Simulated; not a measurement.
Input (BLYP/def2-TZVPD):

Input:
```yaml
crystal:
  periodic: [false, false, false]
  atoms:
    - {symbol: Mg, position_ang: [-0.00000000, -0.00000000, -0.73136473]}
    - {symbol: O, position_ang: [0.00000000, 0.00000000, 1.09704709]}
basis:
  gaussian:
    orbitals: def2-TZVPD
hamiltonian:
  xc: {name: BLYP}
total_charge: 1
magnetization: {spin_polarized: true, initial_magnetization: 1}
output: {forces: true}
```

Output:

```
Functional definition: BLYP
integrals: 0.01 GiB planned
492 factors; their error is unknown
mean field: 0.17 GiB planned
mean field evaluation 1: about -7462.6164 eV, gradient 7.5e1 eV
mean field evaluation 2: about -7272.2612 eV, gradient 1.3e2 eV
mean field evaluation 4: about -7482.2808 eV, gradient 5.9e0 eV
mean field evaluation 8: about -7482.4109 eV, gradient 2.1e-2 eV
mean field evaluation 16: about -7482.3994 eV, gradient 1.7e-5 eV
mean field evaluation 32: about -7476.6694 eV, gradient 1.9e-1 eV
mean field evaluation 64: about -7476.9476 eV, gradient 2.6e0 eV
mean field -7482.39944385 eV, -274.9731078089 hartree, gradient 1.7e-5 eV, S^2 0.762361; 12 other end points of the search recorded, 0 dependent functions left out
the calculation of the forces begins
reference -7482.39975528 eV, -274.9731192540 hartree; 10, 9 occupied and 65, 66 virtual orbitals, 492 factors
Total energy: -7482.39975528 eV, -274.9731192540 hartree
Atom 0 at    -0.000000    -0.000000    -0.731365 Å, force     0.000000    -0.000000    -0.374698 eV/Å
Atom 1 at     0.000000     0.000000     1.097047 Å, force    -0.000000     0.000000     0.374698 eV/Å
Dipole moment:     0.000000    -0.000000    -1.593483 e Å
```
